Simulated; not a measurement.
Two isomers of C2H7NSi2: A = `N=C=C[SiH2][SiH3]`, B = `[SiH3]C1=CN1[SiH3]`.

Program: an electronic-structure code. Geometries: PBE0-D4/def2-TZVP. ΔE: electronic, gas phase. CBS: MP2 limit from def2 TZ/QZ plus the TZ coupled-cluster correction, frozen cores. Functionals use def2-TZVPP. B3LYP here is the variant with VWN-RPA as its local correlation; programs differ in this. Each species was taken in one conformer, which may not be the lowest.

Which is lower in electronic energy at CCSD(T)/CBS, and by how much? (Best estimate.)

The program gave: A, by 44.8 kcal/mol.

Give E(B) − E(A) in kcal/mol with PBE0-D4, r2SCAN-D4, B3LYP-D4, MP2/def2-TZVPP, B3LYP, HF/def2-TZVPP, PBE-D4. (Best estimate.)

The program gave: PBE0-D4 50.5, r2SCAN-D4 50.7, B3LYP-D4 49.4, MP2/def2-TZVPP 43.5, B3LYP 50.3, HF/def2-TZVPP 50.7, PBE-D4 50.7. None reverses the order clearly.

Largest T1 diagnostic: 0.015.

The D4 term adds −0.8 kcal/mol with B3LYP and −0.4 kcal/mol with PBE0; it sums over pairs of atoms, weighted by their polarisabilities, and B3LYP, whose exchange is more repulsive, gets the larger term. In def2-TZVPP, CCSD(T) changes the Hartree–Fock value by −4.5 kcal/mol (the triples alone add −0.7 kcal/mol) and MP2 changes it by −7.2 kcal/mol.

Wall times of runs on species here (12 atoms): PBE-D4/def2-TZVPP single point (2 runs), 1.6 to 2.9 s each; CCSD(T)/def2-TZVPP single point (2 runs), 46 s to 2.9 min each. They ran on 4 threads of Arm Neoverse V2 or Intel Xeon 6975P-C. The hosts were shared with other jobs. The program was a development build.
